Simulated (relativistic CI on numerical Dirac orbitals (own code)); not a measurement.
**Calculated levels, Rg88+**

Computed by Dirac-Coulomb-Breit CI, separate exchange-only KLI orbitals for each configuration, a model potential for QED, unscaled Slater integrals (own radial code, finite nucleus).

CI space (outside the closed core [Ne]): 3s2 3p6 3d5, 3s2 3p5 3d6, 3s2 3p4 3d7, 3s 3p6 3d6, 3p6 3d7, 3s 3p5 3d7, 3s2 3p6 3d4 4s, 3s2 3p6 3d4 4p, 3s2 3p4 3d6 4s, 3s2 3p5 3d5 4s, 3s2 3p6 3d4 4f, 3s2 3p6 3d3 4s2, 3s2 3p6 3d4 5s, 3p6 3d6 4s, 3p6 3d5 4s2. Levels of other configurations are missing.

The lowest level is 3s2 3p6 3d5 2D_5/2, with 29 % of that term; Hund's rules for 3s2 3p6 3d5 give 6S with J = 5/2, of which the calculation keeps J, while another term leads.

```csv
No.,Configuration,Term,J,E (Ry),%,Lifetime (s),jj configuration (%)
1,3s2 3p6 3d5,2D,5/2,0.000,29,,3d5/2 (100)
2,3s2 3p6 3d5,4P,5/2,33.492,27,7.57e-10,3d3/2^3 3d5/2^2 (100)
3,3s2 3p6 3d5,2H,11/2,34.550,49,,3d3/2^3 3d5/2^2 (100)
4,3s2 3p6 3d5,4G,7/2,34.677,28,1.88e-09,3d3/2^3 3d5/2^2 (100)
5,3s2 3p6 3d5,4D,3/2,35.123,36,9.08e-10,3d3/2^3 3d5/2^2 (100)
6,3s2 3p6 3d5,2G,9/2,35.512,40,2.16e-06,3d3/2^3 3d5/2^2 (100)
7,3s2 3p6 3d5,2D,5/2,36.162,44,1.33e-07,3d3/2^3 3d5/2^2 (100)
8,3s2 3p6 3d5,2G,7/2,36.642,39,2.70e-08,3d3/2^3 3d5/2^2 (100)
9,3s2 3p6 3d5,2S,1/2,37.073,39,6.23e-07,3d3/2^3 3d5/2^2 (99)
10,3s2 3p6 3d5,2D,3/2,39.356,69,2.40e-08,3d3/2^3 3d5/2^2 (99)
11,3s2 3p6 3d5,6S,5/2,68.111,41,4.35e-10,3d3/2^2 3d5/2^3 (100)
12,3s2 3p6 3d5,4G,11/2,68.897,52,1.10e-09,3d3/2^2 3d5/2^3 (100)
13,3s2 3p6 3d5,4D,7/2,69.144,53,7.36e-10,3d3/2^2 3d5/2^3 (100)
14,3s2 3p6 3d5,4G,9/2,69.252,66,1.09e-09,3d3/2^2 3d5/2^3 (100)
15,3s2 3p6 3d5,2I,13/2,69.270,100,5.90e-09,3d3/2^2 3d5/2^3 (100)
16,3s2 3p6 3d5,4D,1/2,70.301,80,5.80e-10,3d3/2^2 3d5/2^3 (100)
17,3s2 3p6 3d5,2F,5/2,70.345,43,8.33e-10,3d3/2^2 3d5/2^3 (100)
18,3s2 3p6 3d5,4P,3/2,70.362,54,4.94e-10,3d3/2^2 3d5/2^3 (100)
19,3s2 3p6 3d5,2H,9/2,70.861,54,8.27e-10,3d3/2^2 3d5/2^3 (100)
20,3s2 3p6 3d5,2G,7/2,71.133,61,2.34e-09,3d3/2^2 3d5/2^3 (100)
21,3s2 3p6 3d5,2D,3/2,71.497,80,1.88e-09,3d3/2^2 3d5/2^3 (99)
22,3s2 3p6 3d5,4F,5/2,71.695,66,7.00e-10,3d3/2^2 3d5/2^3 (100)
23,3s2 3p6 3d5,2G,7/2,72.322,50,1.59e-09,3d3/2^2 3d5/2^3 (100)
24,3s2 3p6 3d5,4P,1/2,72.503,53,1.08e-09,3d3/2^2 3d5/2^3 (99)
25,3s2 3p6 3d5,2G,9/2,73.456,82,2.86e-09,3d3/2^2 3d5/2^3 (100)
26,3p5 3d6(3F),4G°,11/2,73.789,44,1.41e-11,3p3/2^3 3d5/2^2 (100)
27,3p5 3d6(1D),2D°,5/2,74.957,32,1.12e-11,3p3/2^3 3d5/2^2 (100)
28,3p5 3d6(3F),4F°,9/2,75.102,39,1.31e-11,3p3/2^3 3d5/2^2 (100)
29,3s2 3p6 3d5,2P,3/2,75.594,74,2.87e-09,3d3/2^2 3d5/2^3 (100)
30,3p5 3d6(3P),4D°,7/2,75.652,36,8.21e-13,3p3/2^3 3d5/2^2 (100)
31,3s2 3p6 3d5,2D,5/2,76.210,84,2.09e-09,3d3/2^2 3d5/2^3 (100)
32,3p5 3d6(1D),2P°,1/2,76.557,44,1.29e-11,3p3/2^3 3d5/2^2 (100)
33,3p5 3d6(3F),2F°,7/2,78.217,30,2.68e-13,3p3/2^3 3d5/2^2 (100)
34,3p5 3d6(1S),2P°,3/2,79.354,37,3.24e-12,3p3/2^3 3d5/2^2 (99)
35,3p5 3d6(3F),2D°,5/2,80.777,29,7.84e-14,3p3/2^3 3d5/2^2 (99)
36,3p5 3d6(1S),2P°,3/2,80.912,28,9.32e-14,3p3/2^3 3d5/2^2 (100)
37,3s2 3p6 3d5,4P,5/2,104.127,31,3.32e-10,3d3/2 3d5/2^4 (100)
38,3s2 3p6 3d5,2H,11/2,105.108,51,6.42e-10,3d3/2 3d5/2^4 (100)
39,3s2 3p6 3d5,2F,7/2,105.227,28,4.72e-10,3d3/2 3d5/2^4 (100)
40,3s2 3p6 3d5,4D,3/2,105.717,34,3.79e-10,3d3/2 3d5/2^4 (100)
41,3s2 3p6 3d5,2G,9/2,106.120,45,6.59e-10,3d3/2 3d5/2^4 (100)
42,3s2 3p6 3d5,2D,5/2,106.793,51,6.39e-10,3d3/2 3d5/2^4 (100)
43,3s2 3p6 3d5,2G,7/2,107.252,43,6.48e-10,3d3/2 3d5/2^4 (100)
44,3p5 3d6(5D),6F°,11/2,107.940,46,9.25e-12,3p3/2^3 3d3/2^3 3d5/2^3 (99)
45,3s2 3p6 3d5,2S,1/2,107.964,40,6.54e-10,3d3/2 3d5/2^4 (99)
46,3p5 3d6(5D),6F°,9/2,108.282,36,4.27e-12,3p3/2^3 3d3/2^3 3d5/2^3 (100)
47,3p5 3d6(3G),4H°,13/2,108.301,66,4.04e-12,3p3/2^3 3d3/2^3 3d5/2^3 (100)
48,3p5 3d6(3H),4I°,15/2,109.076,63,2.93e-11,3p3/2^3 3d3/2^3 3d5/2^3 (100)
49,3p5 3d6(3P),4P°,5/2,109.309,24,1.92e-12,3p3/2^3 3d3/2^3 3d5/2^3 (100)
50,3p5 3d6(3F),2D°,3/2,109.335,31,2.30e-12,3p3/2^3 3d3/2^3 3d5/2^3 (100)
51,3p5 3d6(3F),4F°,7/2,109.363,32,6.25e-13,3p3/2^3 3d3/2^3 3d5/2^3 (100)
52,3p5 3d6(5D),6D°,9/2,109.492,23,5.87e-13,3p3/2^3 3d3/2^3 3d5/2^3 (100)
53,3p5 3d6(3G),2F°,7/2,109.746,35,1.37e-12,3p3/2^3 3d3/2^3 3d5/2^3 (100)
54,3p5 3d6(3H),2I°,13/2,110.141,46,6.40e-13,3p3/2^3 3d3/2^3 3d5/2^3 (100)
55,3s2 3p6 3d5,2D,3/2,110.168,72,5.99e-10,3d3/2 3d5/2^4 (100)
56,3p5 3d6(3G),4G°,11/2,110.416,42,5.55e-13,3p3/2^3 3d3/2^3 3d5/2^3 (100)
57,3p5 3d6(3D),4P°,1/2,110.548,35,3.68e-12,3p3/2^3 3d3/2^3 3d5/2^3 (100)
58,3p5 3d6(1F),2G°,9/2,110.574,33,1.48e-12,3p3/2^3 3d3/2^3 3d5/2^3 (100)
59,3p5 3d6(3D),2P°,3/2,110.876,26,7.61e-13,3p3/2^3 3d3/2^3 3d5/2^3 (100)
60,3p5 3d6(3P),4D°,7/2,111.154,30,3.86e-12,3p3/2^3 3d3/2^3 3d5/2^3 (100)
61,3p5 3d6(3P),4D°,5/2,111.859,19,2.10e-13,3p3/2^3 3d3/2^3 3d5/2^3 (100)
62,3p5 3d6(3F),4G°,9/2,112.256,36,1.29e-12,3p3/2^3 3d3/2^3 3d5/2^3 (100)
63,3p5 3d6(1S),2P°,3/2,112.462,34,4.65e-13,3p3/2^3 3d3/2^3 3d5/2^3 (99)
64,3p5 3d6(5D),4D°,5/2,112.504,42,3.42e-13,3p3/2^3 3d3/2^3 3d5/2^3 (100)
65,3p5 3d6(1G),2H°,11/2,113.052,59,1.06e-11,3p3/2^3 3d3/2^3 3d5/2^3 (100)
66,3p5 3d6(1F),2F°,7/2,113.207,41,2.50e-13,3p3/2^3 3d3/2^3 3d5/2^3 (100)
67,3p5 3d6(1F),2F°,5/2,113.496,25,1.98e-13,3p3/2^3 3d3/2^3 3d5/2^3 (99)
68,3p5 3d6(1D),2F°,7/2,113.550,26,2.56e-13,3p3/2^3 3d3/2^3 3d5/2^3 (99)
69,3p5 3d6(3P),2D°,3/2,113.806,41,3.19e-13,3p3/2^3 3d3/2^3 3d5/2^3 (100)
70,3p5 3d6(3D),4P°,1/2,114.034,32,1.72e-13,3p3/2^3 3d3/2^3 3d5/2^3 (99)
```

Energies count from the lowest computed level; ° marks odd parity; lifetimes are radiative, by E1, M1, E2, M2 decay to levels of this space only; some are left blank where a channel outside the calculation adds to the decay or the decay crosses a small, uncertain gap. Percentages are summed over parent terms; the parents shown are those of the largest component, closed shells are left out there. Filled j subshells are mostly left out of the jj labels.

The mean weight of the leading LS term, summed over parents, in these 70 levels is 45 %, and that of the leading jj configuration (from the same eigenvectors) 100 %, so jj coupling describes them better and the LS labels are nominal.

At this charge energies of transitions that change n are usually good to better than 1 %, and those within a shell (Δn = 0) to a few per cent.

LS names give the leading component of a level, which can be under half, so a name can repeat, a term be missing and a line seem to break the LS rules.

Timing: the calculation behind this took 3 s of wall time on one thread (processor not recorded).
